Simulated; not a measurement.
Values are calculated unless marked as measured or tabulated.
The berkelium ion Bk+ inside a hard spherical wall (all orbitals vanish at R), configuration held at [Rn] 5f9 7s1 and not refilled when levels cross. Level of theory: scalar-relativistic Kohn-Sham, PBE, spin-polarised, spherical densities, finite nucleus; open shells are filled with parallel spins first (spin-orbit coupling, left out, can overturn this in heavy ions); Fermi nuclear charge, rms radius 5.82 fm (estimated from 0.836 A^(1/3) + 0.57 fm) (a radial shooting solver on a logarithmic mesh with Libxc functionals). Eigenvalues in eV for spin up, with the zero of energy where the potential of the charges vanishes at infinity; a dash marks a level that is unbound or too diffuse for the functional's potential to be trusted. A positive occupied level is held by the wall or, in an anion where self-interaction has pushed it up, behind a barrier. The pressure on the wall is -dE/dV.

R (bohr)  E (hartree)  kinetic (hartree)    e(6s)    e(6p)    e(5f)   e(7s)  e(6d, empty)  e(7p, empty)  pressure (GPa)
free      -32048.0188          38540.700  -61.879  -31.099  -11.201  -9.648        -7.022        -5.391               0
20        -32048.0188          38540.700  -61.879  -31.099  -11.201  -9.648        -7.022        -5.391        < 0.0001
15        -32048.0188          38540.700  -61.879  -31.099  -11.201  -9.648        -7.022        -5.390        < 0.0001
10        -32048.0186          38540.703  -61.866  -31.086  -11.188  -9.636        -7.008        -5.285         0.00623
8         -32048.0161          38540.729  -61.766  -30.990  -11.090  -9.514        -6.894        -4.785           0.127
7         -32048.0093          38540.782  -61.592  -30.824  -10.918  -9.248        -6.681        -4.001           0.553
6         -32047.9871          38540.925  -61.203  -30.463  -10.531  -8.496        -6.158        -2.201            2.48
3         -32045.7605          38551.852  -49.377  -18.385    2.779  29.861        14.001        55.413            1110

Timing: 8 timed runs behind this needed 0.3 to 0.38 s of wall time each (median 0.35 s), on one thread of AMD EPYC 7R43. The hosts were shared with other jobs.
